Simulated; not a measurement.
`FCOCCCl` + `[OH][AlH2]` → `[AlH2][O]CCCl` + `OCF`  (substitution at a C–O bond)

Gas-phase electronic energies from the program, PBE0-D4/def2-TZVP geometries. CCSD(T)/CBS adds triple-zeta CCSD(T) − MP2 to the extrapolated MP2 energy (def2 sets, frozen cores). This one scheme is used for every species. DFT in def2-TZVPP. Each species was taken in one conformer, which may not be the lowest.

(1) Is it downhill or uphill in electronic energy at CCSD(T)/CBS, and by how much? (Best estimate.)

(2) What do these levels give: LDA (SPW92), PBE-D4, revPBE-D4, BHLYP-D4, PBE-QIDH, revPBE, r2SCAN, CAM-B3LYP, LC-ωPBE, HF/def2-SVP, MP2/def2-SVP, HF/def2-TZVPP? (Best estimate.)

Largest T1 diagnostic among the species: 0.012.

Results:

(1) The program gave: Uphill: ΔE = +3.0 kcal/mol.

(2) Computed: LDA (SPW92) 3.5, PBE-D4 2.6, revPBE-D4 2.6, BHLYP-D4 2.2, PBE-QIDH 2.7, revPBE 2.0, r2SCAN 3.1, CAM-B3LYP 2.7, LC-ωPBE 2.6, HF/def2-SVP 0.3, MP2/def2-SVP 1.8, HF/def2-TZVPP 1.7 kcal/mol.

At CCSD(T), def2-SVP lies −1.5 kcal/mol from the extrapolated value and def2-TZVPP −0.0 kcal/mol. In def2-TZVPP, CCSD(T) changes the Hartree–Fock value by +1.3 kcal/mol (the triples alone add +0.2 kcal/mol) and MP2 changes it by +1.6 kcal/mol.

Wall-clock times of runs on species here (5 to 12 atoms): revPBE-D4/def2-TZVPP single point (4 runs), 0.5 to 2.5 s each; CCSD(T)/def2-TZVPP single point (4 runs), 2.9 s to 3.2 min each. They ran on 2 to 4 threads of AMD EPYC 9R45 or Arm Neoverse V1 (where recorded). Some hosts were shared with other jobs. The program was a development build.
